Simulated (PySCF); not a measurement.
## C2H6Cl3GaSe: core ionisation energies

Ga(SeMe2)Cl3, C₂H₆Cl₃GaSe.
Z-matrix (Å and degrees, PBE0-D3(BJ)/def2-SVP geometry), rows numbered from 1:
```
Ga
Se  1  2.5286
C   2  1.9390  1   96.50
C   2  1.9391  1   95.09  3  -100.17
H   3  1.0981  2  108.68  1   -44.08
H   3  1.0968  2  109.37  1  -166.71
H   3  1.0981  2  106.28  1    74.10
H   4  1.0980  2  108.79  1    47.24
H   4  1.0968  2  109.47  1   169.90
H   4  1.0980  2  106.02  1   -70.70
Cl  1  2.1580  2  102.67  3   -71.26
Cl  1  2.1603  2  100.04  3   164.46
Cl  1  2.1785  2  100.36  3    47.11
```

Computed, not measured: PySCF 2.14.0, delta-SCF UKS SCAN, pcX-2 on the ionised atom, pcseg-1 elsewhere, spin-free X2C. Each binding energy is the total energy of the core-ionised species, with the hole localised on one atom, minus that of the ground state; both are solved self-consistently, so orbital relaxation is included.

**Question.** Give the core binding energies atom by atom.

**Answer.** 
```tsv
atom(s)	environment	level	binding energy (eV)	2p1/2 (eV)	count
Cl11/Cl12/Cl13	chlorine bonded to Ga	Cl 2p3/2	205.17	206.83	3
C3/C4	carbon bonded to Se and 3 H	C 1s	292.00	–	2
Cl11/Cl12/Cl13	chlorine bonded to Ga	Cl 1s	2827.76	–	3
```

**Question.** Which photon energy gives electrons from Cl 1s of Cl11/Cl12/Cl13 a kinetic energy of 50 eV, and what is their de Broglie wavelength?

**Answer.** hν = 2827.76 + 50 = 2877.76 eV, recoil neglected; λ = 12.264 Å/√(E/eV) = 1.73 Å.

**Question.** Which effective nuclear charge Zeff reproduces each element's mean 1s value in the hydrogen-like formula E = 13.606 eV × Zeff²?

**Answer.** C (Z = 6): mean 292.0 eV, Zeff = 4.63, Z − Zeff = 1.37; Cl (Z = 17): mean 2827.8 eV, Zeff = 14.42, Z − Zeff = 2.58. Means run over the listed sites, weighted by atom count.

One atom of each set of topologically equivalent atoms was ionised and stands for the set; in this conformer not all members are related by symmetry, and their own values weren't computed. 2p3/2 and 2p1/2 are the ΔSCF energy of one spin-free 2p hole plus the eigenvalues of a spin–orbit and ligand-field matrix of the shell. 2p1/2 minus 2p3/2 (ligand field included): Cl 1.65 eV. No level of gallium or selenium is listed. Isolated species at its PBE0-D3(BJ)/def2-SVP geometry, gas phase.

The PySCF run behind this (13 atoms in its input) took 34 s (wall time) on one thread of Arm Neoverse V1, with a peak memory of 0.69 GiB. The host was shared with other jobs.
